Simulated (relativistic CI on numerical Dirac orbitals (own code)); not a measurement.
Calculated at this level of theory: Dirac-Coulomb-Breit CI, separate exchange-only KLI orbitals for each configuration, model QED (radiative potential, 1s self-energy scaled to tabulated hydrogen-like ionisation energies up to Z = 110 and extrapolated), unscaled Slater integrals (own radial code, finite nucleus).

The strongest absorption lines from the ground level of an ion, among the configurations computed and to levels below about 526 eV (vacuum wavelength in Å, gf): 23.874 (0.063), 25.522 (0.53), 25.755 (1.4), 25.802 (0.45), 25.809 (2.5), 25.892 (0.2), 26.403 (0.98), 26.456 (2).

Problem. Which ion is it?
A. Rg⁶³⁺
B. Sg⁵⁸⁺
C. Rg⁶¹⁺
D. Md⁵³⁺

Solution. A. Rg⁶³⁺ has 48 electrons and the ground level 4s2.4p6.4d10.4f2 3H_4; the strongest line goes to 4s2.4p6.4d9.4f3 3I°_5. The pattern of lines fixes the number of electrons, and along that sequence the line energies rise steadily with the charge (about as its square where n changes within one kind of shell, about linearly where n is kept but much faster in heavy ions where fine structure, which grows about as Z⁴, sets the gap, and irregularly where shells cross), which fixes Z. Configurations outside the model, such as inner-shell arrays, can give stronger lines. At this charge energies of transitions that change n are usually good to better than 1 %, and those within a shell (Δn = 0) to a few per cent.

LS names give the leading component of a level, which can be under half, so a name can repeat, a term be missing and a line seem to break the LS rules.

The run behind this took 3 s of wall time on one thread (processor not recorded).
